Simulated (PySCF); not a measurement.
(2S)-2-fluoro-1-methoxypropane (C4H9FO), SMILES COC[C@@H](F)C. Atoms are numbered in the order given.

```xyz
15

C      2.4308    -0.5274    -0.3242
O      1.0522    -0.3038    -0.4767
C      0.3980    -0.0487     0.7416
C     -1.0755     0.2470     0.4968
C     -1.7643    -0.7660    -0.4013
F     -1.1955     1.5164    -0.0777
H      2.9543     0.3544     0.1212
H      2.8559    -0.7185    -1.3288
H      2.6462    -1.4114     0.3267
H      0.8518     0.8279     1.2687
H      0.4791    -0.9251     1.4371
H     -1.5740     0.2888     1.4940
H     -2.8174    -0.4703    -0.5713
H     -1.2379    -0.8184    -1.3729
H     -1.7501    -1.7735     0.0607
```

The structure is a stationary point at PBE-D3(BJ)/def2-SVP. One conformer was computed; it need not be the lowest.

Method: PySCF with B3LYP/def2-TZVP.

ESP charges are fitted to the potential on shells at 1.4 to 2.0 van der Waals radii. Atomic charges (e):

```csv
atom,Mulliken,ESP fit,IAO,meta-Löwdin,Löwdin
C1,-0.17,-0.40,-0.18,-0.10,-0.36
O2,-0.30,-0.11,-0.39,-0.38,0.15
C3,-0.02,-0.14,-0.04,0.01,-0.32
C4,0.19,0.38,0.20,0.23,-0.36
C5,-0.33,-0.44,-0.42,-0.33,-0.29
F6,-0.26,-0.28,-0.35,-0.34,0.09
H7,0.10,0.14,0.12,0.09,0.10
H8,0.12,0.16,0.15,0.12,0.11
H9,0.09,0.13,0.11,0.09,0.10
H10,0.09,0.09,0.12,0.09,0.13
H11,0.08,0.08,0.11,0.08,0.12
H12,0.06,0.01,0.13,0.10,0.14
H13,0.12,0.13,0.14,0.12,0.13
H14,0.13,0.12,0.16,0.13,0.13
H15,0.10,0.12,0.14,0.11,0.13
```

### Question
Give the Mayer and Wiberg (Löwdin basis) orders of the bonds. (Estimate from the structure and the level; the computed values follow.)

### Answer

```
bond    Mayer  Wiberg
------  -----  ------
C1–O2    0.98    1.53
O2–C3    0.99    1.48
C3–C4    0.99    1.21
C4–C5    0.98    1.27
C4–F6    0.99    1.58
C1–H7    0.97    0.93
C1–H8    0.97    0.94
C1–H9    0.96    0.93
C3–H10   0.95    0.86
C3–H11   0.93    0.86
C4–H12   0.96    0.83
C5–H13   0.97    0.90
C5–H14   0.97    0.90
C5–H15   0.95    0.90
```
